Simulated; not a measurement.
Harmonic frequencies (cm⁻¹) at PBE0-D4/def2-TZVP from the program: 150, 164, 200, 492, 699, 712, 881, 945, 945, 955, 1003, 1144, 1374, 1822, 2195, 2252, 2253, 3093.

Q: Which molecule is it?
A. `F/C=N/[SiH3]`
B. `FC1N[SiH2]1`
C. `N=C(F)[SiH3]`
D. `C=N[SiH2]F`

A: A.

Wall times of runs on species here: PBE0-D4/def2-TZVP vibrational analysis (4 runs), 64 to 98 s each. They ran on 2 threads of various AMD EPYC and Arm Neoverse processors. Shared hosts; development build.
